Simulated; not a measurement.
C4GeN4 (`N#[C][Ge]([C]#N)([C]#N)[C]#N`), 9 atoms. The species carries charge 0 and has multiplicity 1. Correlated methods include outer-core shells of Ge, which these sets cover unevenly. Scalar relativity is left out up to krypton. Hardware: A = 2 threads of an AMD EPYC 7R13 on a shared host and a share of an NVIDIA H100 80 GB; B = 2 threads of an AMD EPYC 7R13 on a shared host. Correlated methods freeze the cores. Open-shell runs search over several starts.

How many basis functions does each run have, and how long does it take? RKS PBE0-D4/def2-QZVPP energy [A]; UKS B2PLYP (frozen core)/def2-TZVPP energy of the cation [A]; UHF-CCSD(T)/def2-TZVPP energy of the cation [A]; RHF-MP2/def2-QZVPP energy [A]; RKS PBE0-D4/def2-TZVPP energy [A]; RKS HSE06 (plane-wave form)-D4/def2-TZVPP energy [A]; UKS ωB97M-V/def2-TZVPP energy of the cation [A]; RHF-CCSD(T)/def2-TZVPP energy [A]; RKS ωB97M-V/def2-SVP energy [B]; RKS PBE0-D4/def2-TZVP frequencies [A]; UKS PBE-D4/def2-TZVPP energy of the cation [A]; RKS PBE0-D4/def2-TZVP relaxation (4 steps) [A]. (Estimate.)

Computed: Other jobs shared the machine, so times are rough.

| level | job | functions | wall time | peak host memory (GiB) |
| --- | --- | --- | --- | --- |
| RKS PBE0-D4/def2-TZVPP | energy [A] | 296 | 3.6 s | 0.87 |
| RKS HSE06 (plane-wave form)-D4/def2-TZVPP | energy [A] | 296 | 6.5 s | 0.88 |
| RKS PBE0-D4/def2-QZVPP | energy [A] | 545 | 7 s | 1.1 |
| RHF-MP2/def2-QZVPP | energy [A] | 545 | 9 s | 1.2 |
| RKS PBE0-D4/def2-TZVP | relaxation (4 steps) [A] | 296 | 12 s | 0.97 |
| RKS ωB97M-V/def2-SVP | energy [B] | 144 | 13 s | 0.66 |
| RHF-CCSD(T)/def2-TZVPP | energy [A] | 296 | 17 s | 0.87 |
| UKS B2PLYP (frozen core)/def2-TZVPP | energy of the cation [A] | 296 | 21 s | 1.4 |
| UKS ωB97M-V/def2-TZVPP | energy of the cation [A] | 296 | 21 s | 1.2 |
| UKS PBE-D4/def2-TZVPP | energy of the cation [A] | 296 | 43 s | 0.96 |
| RKS PBE0-D4/def2-TZVP | frequencies [A] | 296 | 93 s | 0.99 |
| UHF-CCSD(T)/def2-TZVPP | energy of the cation [A] | 296 | 2.6 min | 1.3 |
